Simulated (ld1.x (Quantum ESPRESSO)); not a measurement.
# Nb (Z = 41) TM semilocal: all-electron and pseudo phase curves

```json
{
  "Element": "Nb",
  "Generator": "ld1.x (Quantum ESPRESSO) 7.5",
  "Type": "norm-conserving Troullier–Martins (semilocal form)",
  "Functional": "PBEsol",
  "Relativity": "scalar-relativistic",
  "Frozen core": "[Ar] 3d10",
  "Valence charge": "13",
  "Reference configuration": "4s2 4p6 4d4 5s1 5p0",
  "Partial waves": "4s (bound): rc 1.95 bohr; 4p (bound): rc 1.60 bohr; 4d (bound): rc 2.65 bohr",
  "Local potential": "the d channel",
  "Core correction": "none"
}
```

Occupied shells without a wave of their own: 5s. They enter only through the test configuration that unscreens the potential.

The phase is arctan(r·u′/u) with u = r·R(r), unwrapped; energies in Ry, scanned from -6 to 5 Ry. A pole is an energy at which the radial function vanishes at the test radius. The pseudo phase is shifted by a multiple of π to meet the all-electron one at the reference energy, and phase errors are pseudo minus all-electron; the curves can meet again beyond the range given. Levels narrower than the energy grid can be missing from the lists of poles.

```
channel  radius (bohr)  reference energy (Ry)  poles, all-electron  poles, pseudo  unbroken range about the reference energy with phases within 0.05 rad  phase error 1 Ry above the reference energy (rad)
      s           2.91                  -4.29          -4.27, 1.90    -4.27, 1.00                                                             below -1.2                                             -0.001
      p           2.91                  -2.54          -2.48, 2.96    -2.48, 2.83                                                              below 0.4                                             -0.001
      d           2.91                  -0.22           0.19, 4.95           0.20                                                              below 1.4                                             +0.014
```

The potential misses its own reference levels by up to 1.2 eV, so it is not fit for use.

Phases in the p channel:

```tsv
E (Ry)	all-electron	pseudo
-6.00	1.422	1.422
-5.74	1.418	1.418
-5.48	1.414	1.414
-5.22	1.409	1.409
-4.96	1.404	1.404
-4.70	1.399	1.399
-4.44	1.392	1.392
-4.18	1.385	1.385
-3.92	1.376	1.376
-3.66	1.365	1.365
-3.40	1.350	1.350
-3.14	1.327	1.327
-2.88	1.278	1.278
-2.62	0.705	0.709
-2.36	-1.689	-1.689
-2.10	-1.763	-1.763
-1.84	-1.798	-1.798
-1.58	-1.827	-1.828
-1.32	-1.858	-1.859
-1.06	-1.895	-1.896
-0.80	-1.942	-1.944
-0.54	-2.007	-2.011
-0.28	-2.105	-2.111
-0.02	-2.266	-2.280
0.24	-2.564	-2.596
0.50	-3.110	-3.172
0.76	-3.743	-3.802
1.02	-4.138	-4.175
1.28	-4.346	-4.371
1.54	-4.466	-4.485
1.80	-4.544	-4.559
2.06	-4.598	-4.612
2.32	-4.640	-4.653
2.58	-4.673	-4.686
2.84	-4.701	-4.714
3.10	-4.725	-4.739
3.36	-4.748	-4.763
3.62	-4.770	-4.787
3.88	-4.792	-4.812
4.14	-4.815	-4.840
4.40	-4.840	-4.872
4.66	-4.869	-4.912
4.92	-4.905	-4.965
```

The calculation behind this took 6 s of wall time on one thread (processor not recorded).
